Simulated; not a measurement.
Reaction (ligand exchange at the Si–S bond): `C[Si](S)(Cl)Cl` + HI → `C[Si](Cl)(Cl)I` + H₂S

Calculated with an electronic-structure code (gas phase, PBE0-D4/def2-TZVP geometries, no zero-point term in ΔE). CCSD(T)/CBS adds triple-zeta CCSD(T) − MP2 to the extrapolated MP2 energy (def2 sets, frozen cores). This one scheme is used for every species. DFT in def2-TZVPP. B3LYP here is the variant with VWN-RPA as its local correlation; programs differ in this. HSE06 is defined as in plane-wave codes. Elements past krypton have def2 core potentials. For I outer-core shells are correlated without core-valence functions, which leaves a few kJ/mol of doubt a bond. One conformer a species, not always the lowest.

```json
{"level": "LDA (SPW92)", "ΔE (kcal/mol)": "-4.2", "difference from CCSD(T)/CBS": "2.0"}
{"level": "BLYP-D4", "ΔE (kcal/mol)": "-4.8", "difference from CCSD(T)/CBS": "1.4"}
{"level": "B97M-V", "ΔE (kcal/mol)": "-3.5", "difference from CCSD(T)/CBS": "2.7"}
{"level": "B3LYP-D4", "ΔE (kcal/mol)": "-5.1", "difference from CCSD(T)/CBS": "1.1"}
{"level": "r2SCAN0-D4", "ΔE (kcal/mol)": "-5.1", "difference from CCSD(T)/CBS": "1.1"}
{"level": "BHLYP-D4", "ΔE (kcal/mol)": "-5.8", "difference from CCSD(T)/CBS": "0.4"}
{"level": "ωB97X-V", "ΔE (kcal/mol)": "-4.9", "difference from CCSD(T)/CBS": "1.3"}
{"level": "ωB97M-V", "ΔE (kcal/mol)": "-4.9", "difference from CCSD(T)/CBS": "1.3"}
{"level": "B2PLYP", "ΔE (kcal/mol)": "-5.0", "difference from CCSD(T)/CBS": "1.2"}
{"level": "PBE", "ΔE (kcal/mol)": "-4.8", "difference from CCSD(T)/CBS": "1.4"}
{"level": "revPBE", "ΔE (kcal/mol)": "-4.9", "difference from CCSD(T)/CBS": "1.3"}
{"level": "r2SCAN", "ΔE (kcal/mol)": "-4.8", "difference from CCSD(T)/CBS": "1.4"}
{"level": "r2SCANh", "ΔE (kcal/mol)": "-4.9", "difference from CCSD(T)/CBS": "1.3"}
{"level": "HSE06", "ΔE (kcal/mol)": "-5.1", "difference from CCSD(T)/CBS": "1.1"}
{"level": "LC-ωPBE", "ΔE (kcal/mol)": "-4.4", "difference from CCSD(T)/CBS": "1.8"}
{"level": "HF/def2-QZVPP", "ΔE (kcal/mol)": "-5.3", "difference from CCSD(T)/CBS": "0.9"}
{"level": "CCSD(T)/CBS", "ΔE (kcal/mol)": "-6.2", "difference from CCSD(T)/CBS": "0"}
```

Largest T1 diagnostic among the species: 0.010.

At CCSD(T), def2-SVP lies +1.9 kcal/mol from the extrapolated value and def2-TZVPP +1.6 kcal/mol. Leaving LDA and LC-ωPBE aside and taking each functional with its dispersion term where it has one, the values spread over 2.2 kcal/mol, from BHLYP-D4 to B97M-V.

CCSD(T)/CBS has its own doubt, a few kJ/mol and more with outer-core shells, so smaller differences from it don't rank the levels.

Wall-clock times of runs on species here (2 to 9 atoms): BLYP-D4/def2-TZVPP single point (4 runs), 0.2 to 2.2 s each; r2SCAN0-D4/def2-TZVPP single point (4 runs), 0.55 to 6.5 s each; B3LYP-D4/def2-TZVPP single point (4 runs), 0.25 to 6 s each; BHLYP-D4/def2-TZVPP single point (4 runs), 0.35 to 75 s each; PBE0-D4/def2-TZVP relaxation (4 runs), 0.6 to 32 s each; PBE0-D4/def2-TZVP vibrational analysis (4 runs), 2.9 s to 2.3 min each. They ran on 2 to 4 threads of Arm Neoverse V2 or Intel Xeon Platinum 8581C (where recorded). Some hosts were shared with other jobs. The program was a development build.
